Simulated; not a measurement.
Values are calculated unless marked as measured or tabulated.
Excited configurations of Hs IV: one electron is placed in a higher orbital outside [Rn] 5f14 6d4. The ground configuration is [Rn] 5f14 6d4 7s1. Level of theory: scalar-relativistic Kohn-Sham, SCAN, spin-polarised, spherical densities, finite nucleus; open shells are filled with parallel spins first (spin-orbit coupling, left out, can overturn this in heavy ions); meta-GGA in the generalised Kohn-Sham scheme; Fermi nuclear charge, rms radius 5.97 fm (estimated from 0.836 A^(1/3) + 0.57 fm) (a radial shooting solver on a logarithmic mesh with Libxc functionals). Excitation = E - E(ground); binding = E(ion) - E, where the ion is the core of charge +4; n* = 4/sqrt(2 binding) in atomic units, and the quantum defect is n - n*.

| outer orbital | excitation (eV) | binding (eV) | n* | quantum defect | eigenvalue (eV) | <r> (bohr) |
|---|---|---|---|---|---|---|
| 6f | 24.046 | 15.251 | 3.778 | 2.222 | -12.579 | 3.737 |
| 7p | 12.390 | 26.908 | 2.844 | 4.156 | -23.809 | 2.980 |
| 7d | 22.483 | 16.815 | 3.598 | 3.402 | -14.671 | 4.319 |
| 7f | 29.529 | 9.769 | 4.721 | 2.279 | -8.469 | 6.973 |

The Delta-SCF ionisation energy is 39.298 eV (NIST Atomic Spectra Database: 37.7 eV, semi-empirical). Self-interaction in the functional shifts the binding energies and quantum defects, so they are the method's values and not measured ones. Open shells are spherical and high-spin; term and fine-structure splittings are not resolved. Spin-orbit splitting is averaged out at the scalar-relativistic level.

Run times: 6 timed runs behind this took 0.34 to 0.38 s of wall time each (median 0.36 s), on one thread (processor not recorded).
